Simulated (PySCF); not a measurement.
Someone meant to run HF/def2-SVP (PySCF) on ClCu, charge +1, doublet, geometry from GFN2-xTB (such geometries of metal compounds can be far from the true shape) (the multiplicity is a formal guess).

Input for PySCF:
```python
from pyscf import gto, scf

mol = gto.M(
    atom='''
Cux   -0.00000000   -0.00000000   -0.80004762
Cl    0.00000000    0.00000000    1.36478711
''',
    basis='def2-svp',
    charge=1,
    spin=1,
    verbose=4,
)

mf = scf.UHF(mol)
mf.kernel()
```

Output, abridged:

```
Traceback (most recent call last):
  File "input.py", line 3, in <module>
    mol = gto.M(
          ^^^^^^
  File "site-packages/pyscf/gto/mole.py", line 119, in M
  File "site-packages/pyscf/gto/mole.py", line 2558, in build
  File "site-packages/pyscf/gto/mole.py", line 394, in format_atom
  File "site-packages/pyscf/gto/mole.py", line 394, in <listcomp>
  File "site-packages/pyscf/gto/mole.py", line 373, in str2atm
  File "site-packages/pyscf/data/elements.py", line 1218, in _atom_symbol
RuntimeError: Unsupported atom symbol CUX
```

**Question.** Why isn't this the intended calculation, and what should change?

**Answer.** The element symbol of atom 1 was typed as Cux. The program stops before any SCF cycle: `RuntimeError: Unsupported atom symbol CUX`. Mend: type Cu.
```diff
     atom='''
-Cux   -0.00000000   -0.00000000   -0.80004762
-Cl    0.00000000    0.00000000    1.36478711
+Cu   -0.000000   -0.000000   -0.800048
+Cl    0.000000    0.000000    1.364787
 ''',
```
The mended run converges to -2097.75747 Eh. This is not the lowest UHF solution: the SCF passed through -2097.76249 Eh at cycle 6 before settling higher, so run a stability analysis before using the energy.
